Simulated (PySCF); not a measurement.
Ga(H)2(OH)(OH2) (GaH₅O₂), SMILES O.[OH][GaH2] (of its parts, which are bonded in the computed structure), neutral, multiplicity 1.

Geometry optimised at B3LYP-D3(BJ)/def2-SVP.

These are C-PCM-PBE0/def2-SVP in PySCF values and carry that method's errors.

The values are the electrostatic part of the solvation free energy, E(continuum) − E(gas) at the gas-phase geometry, in a cavity of scaled van der Waals radii (PySCF's table); cavitation and dispersion terms are not included. A continuum can't describe solvent molecules that bind to the metal. In vacuum the orbital gap is 7.99 eV. The dipole moment in vacuum is 1.61 D.

```csv
solvent,ε,ΔG(elec) (kcal/mol),dipole (D),gap (eV)
water,78.36,(withheld),(withheld),(withheld)
dichloromethane,8.93,-7.4,1.91,8.21
toluene,2.37,-4.7,1.80,8.14
```

Task: Some entries are withheld; supply them. (Estimate from the structure and the level; the computed values follow.)

Result: 
- water, ΔG(elec) (kcal/mol): -8.3
- water, dipole (D): 1.95
- water, gap (eV): 8.22
